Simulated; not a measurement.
Results of a calculation; reference values are marked as such.
Effect of the nuclear size on the seaborgium ion Sg2+, [Rn] 5f14 6d3 7s1. Level of theory: Dirac Kohn-Sham, relativistic LDA (MacDonald-Vosko exchange, VWN5 correlation), spin-unpolarised, spherical densities, finite nucleus; open shells fill j = l - 1/2 first; Fermi nuclear charge, rms radius 5.97 fm (a radial shooting solver on a logarithmic mesh with Libxc functionals). The rms radius is varied about that value; shifts are against it.

rms radius (fm),total energy shift (eV),density at nucleus (e/bohr^3),1s1/2 shift (meV),2s1/2 shift (meV),6s1/2 shift (meV),6p1/2 shift (meV),7s1/2 shift (meV),6d3/2 shift (meV),7p1/2 (empty) shift (meV)
4.9761,-444,2.323e+07,-162000,-32000,-133,-10.9,-17.2,4.72,-0.052
5.5072,-208,2.142e+07,-75900,-15000,-62.4,-5.10,-8.05,2.21,-0.027
5.9666,0,2.009e+07,0.000,0.000,0.000,0.000,0.000,0.000,0.000
6.3664,184,1.907e+07,67000,13200,55.1,4.53,7.10,-1.95,0.027
7.3389,640,1.701e+07,234000,46100,192,15.9,24.7,-6.81,0.106

Slopes of the eigenvalues against <r^2> in GHz/fm^2, as finite differences over the two radii next to the reference (eigenvalue slopes, not the field-shift constants of lines): 1s1/2 3390000, 2s1/2 669000, 6s1/2 2780, 6p1/2 228, 7s1/2 359, 6d3/2 -98.8, 7p1/2 (empty) 1.27.

Cost: 5 timed runs behind this took 0.19 to 0.21 s of wall time each (median 0.19 s), on one thread (processor not recorded).
